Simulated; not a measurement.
Question: Bh+, configuration [Rn] 5f14 6d4 7s2. Calculated with a radial shooting solver on a logarithmic mesh with Libxc functionals: scalar-relativistic Kohn-Sham, exchange-only B88, spin-polarised, spherical densities, finite nucleus; open shells are filled with parallel spins first (spin-orbit coupling, left out, can overturn this in heavy ions); Fermi nuclear charge, rms radius 5.97 fm (estimated from 0.836 A^(1/3) + 0.57 fm). Some entries of the table are withheld. Estimate them.

orbital  occ.  eigenvalue (eV)  <1/r> (bohr^-1)
1s down     1        -169884.6            166.8
1s up       1        -169884.6            166.8
2s up       1        -33827.86            39.42
2s down     1        -33827.76            39.42
2p up       3        -26221.84            29.47
2p down     3        -26221.75            29.47
3s up       1        -8948.584            14.21
3s down     1        -8948.558            14.21
3p up       3        -6903.953            11.50
3p down     3        -6903.926            11.50
3d up       5        -5537.066            10.43
3d down     5        -5537.007            10.43
4s up       1        -2488.450            6.229
4s down     1        -2488.375            6.229
4p up       3        -1825.367            5.191
4p down     3        -1825.300            5.191
4d up       5        -1304.619            4.661
4d down     5        -1304.537            4.661
4f up       7        -802.5806            4.313
4f down     7        -802.5051            4.313
5s up       1        -616.1360            2.927
5s down     1        -615.9506            2.927
5p up       3        -398.6715            2.434
5p down     3        -398.5124            2.434
5d up       5        -213.7532            2.063
5d down     5        -213.5913            2.064
6s up       1        -106.1827            1.278
6s down     1        -105.1655            1.287
6p up       3         -52.8008           0.9760
6p down     3         -50.7733           0.9891
5f up       7         -44.5461            1.571
5f down     7         -44.0559            1.580
7s up       1         -15.0412              (1)
6d up       4         -13.1037           0.6239
7s down     1         -12.6681              (2)
6d down     0         -10.3161           0.6142

Answer: 
(1) 7s up <1/r> (bohr^-1): 0.4727
(2) 7s down <1/r> (bohr^-1): 0.4490

Cost: the run behind this took 0.46 s on one thread (processor not recorded).
